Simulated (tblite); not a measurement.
Problem. What does the GFN2-xTB structure of `FC(F)(F)CO[SiH2][SiH3]` look like in three dimensions?

Solution. 
```xyz
15
C2H7F3OSi2 angstrom
F     -2.2192    0.9214    1.2814
C     -2.2294    0.8182   -0.0499
F     -1.6616    1.9315   -0.5299
F     -3.5160    0.8481   -0.4339
C     -1.5389   -0.4485   -0.5446
O     -0.2453   -0.5137   -0.0838
Si     1.1149    0.0863   -0.7901
Si     2.6562   -0.6149    0.7587
H     -2.1052   -1.3025   -0.1548
H     -1.5946   -0.4426   -1.6398
H      1.1754   -0.4936   -2.1445
H      0.9812    1.5286   -1.0290
H      2.5295    0.0323    2.0679
H      3.9902   -0.2823    0.2482
H      2.6585   -2.0605    1.0107
```

Any rigid rotation of these coordinates is as good. Atoms count from 1 in this order. Si8 (SiH3 silicon) is distorted tetrahedral (angles from 106.4° to 114.7°). Si7 (oxygen-bound silicon) is distorted tetrahedral (angles from 98.9° to 118.2°). Of the pairs four or more bonds apart, F3···Si7 is among the closest relative to their van der Waals radii: 3.34 Å, 94 % of the sum of Bondi's values.

Bonds between heavy atoms (Å): F1–C2 1.335, C2–F3 1.339, C2–F4 1.343, C2–C5 1.525, C5–O6 1.375, O6–Si7 1.646, Si7–Si8 2.295.

Computed geometry: GFN2-xTB, gas phase.

Point group: C1 (no symmetry element, even within 0.4 Å). Its GFN2-xTB frequencies are all real (lowest 15 cm⁻¹). One conformer, not necessarily the lowest (C2–C5–O6–Si7 -89°, C5–O6–Si7–Si8 -179°).

Wall time of the runs with 15 atoms in the input: GFN2-xTB harmonic vibrations run, 0.87 s; GFN2-xTB geometry optimisation, 1.5 s. They ran on one thread of Arm Neoverse N1. This isn't a like-for-like benchmark. The hosts were shared, so the times are rough.
